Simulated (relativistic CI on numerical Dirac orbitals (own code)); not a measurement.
Method of calculation: Dirac-Coulomb-Breit CI, orbitals from a KLI potential per configuration, model QED, unscaled Slater integrals (own radial code, finite nucleus).

The strongest absorption lines from the ground level of an ion, among the configurations computed and to levels below about 530 eV (vacuum wavelength in nm, gf): 2.5822 (3e-09), 2.6431 (1.6e-09), 2.6828 (2e-09), 5.4870 (0.23), 6.7656 (0.95), 8.9778 (5.1), 12.060 (2.6), 15.010 (0.004).

(1) Which ion is it?
A. Pa XXIV
B. Fr XVIII
C. Fr XX
D. Ac XXII

Answers

(1) C. Fr XX has 68 electrons and the ground level 5s2 5p6 1S_0; the strongest line goes to 5s2 5p5 5d 1P°_1. The pattern of lines fixes the number of electrons, and along that sequence the line energies rise steadily with the charge (about as its square where n changes within one kind of shell, about linearly where n is kept but much faster in heavy ions where fine structure, which grows about as Z⁴, sets the gap, and irregularly where shells cross), which fixes Z. Configurations outside the model, such as inner-shell arrays, can give stronger lines. At this charge energies of transitions that change n are usually good to better than 1 %, and those within a shell (Δn = 0) to a few per cent.

LS names give the leading component of a level, which can be under half, so a name can repeat, a term be missing and a line seem to break the LS rules.

The calculation behind this took 2.5 s on one thread of AMD EPYC 7R43 (Zen 3). The host was shared, so the time is rough.
